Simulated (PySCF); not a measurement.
PySCF was given this input:
```python
from pyscf import gto, scf, dft, solvent

mol = gto.Mole()
mol.atom = '''
    C    -1.210540   -0.569246   -0.440648
    C    -0.046759    0.297400    0.015254
    N     1.182684   -0.098533   -0.718309
    O     0.058642    0.672469    1.261566
    H    -1.080233   -1.648398   -0.202290
    H    -1.337440   -0.498243   -1.526110
    H    -2.127864   -0.235666    0.045668
    H     1.397318   -1.096422   -0.548005
    H     1.944089    0.419780   -0.281265
'''
mol.basis = '6-31g'
mol.charge = -1
mol.spin = 1
mol.verbose = 4
mol.build()

mf = dft.UKS(mol)
mf.xc = 'pbe0'
mf = mf.PCM()
mf.with_solvent.method = 'C-PCM'
mf.with_solvent.eps = 32.613
mf.kernel()
mf.analyze()
```

Q: What does this run give for the nuclear repulsion energy, total energy, number of basis functions, HOMO energy, <S^2>?

A: 
nuclear repulsion energy: 117.6150 Eh
total energy: -5685.4102 eV
number of basis functions: 46
HOMO energy: -1.77 eV
<S^2>: 0.754

These values belong to the state on which the SCF converged, which isn't shown to be the lowest.
